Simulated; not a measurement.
The numbers below are computed, except where a source is named.
All-electron atom: the phosphorus ion P3+ in [Ne] 3s2 (the NIST ground configuration).

Code: a radial shooting solver on a logarithmic mesh with Libxc functionals. Model: scalar-relativistic Kohn-Sham, OLYP, spin-polarised, spherical densities, finite nucleus; Fermi nuclear charge, rms radius 3.1889 fm.

Energy parts (Ry):
total: -679.85598
kinetic: 682.12917
electron-nucleus: -1588.03999
Hartree: 270.51539
exchange-correlation: -44.46054

Orbitals (lengths in bohr, moments of r in powers of bohr; <r^-3> diverges for s and p1/2; r(max) is where P^2 peaks):
orbital  occ.  eigenvalue (Ry)     <r>  <r^-3>   r(max)
1s          2        -156.1130  0.1036       -  0.06765
2s          2        -15.67923  0.5169       -   0.4183
2p          6        -12.03448  0.4816   63.94   0.3537
3s          2         -3.33573   1.679       -    1.481

The highest occupied level is 3s at -45.385 eV. Summed over all electrons, <r^2> = 8.846 bohr^2, which gives a Langevin (diamagnetic) susceptibility term of -7.01 x 10^-6 cm^3/mol.

Timing: the run behind this needed 0.14 s of wall time on one thread (processor not recorded).
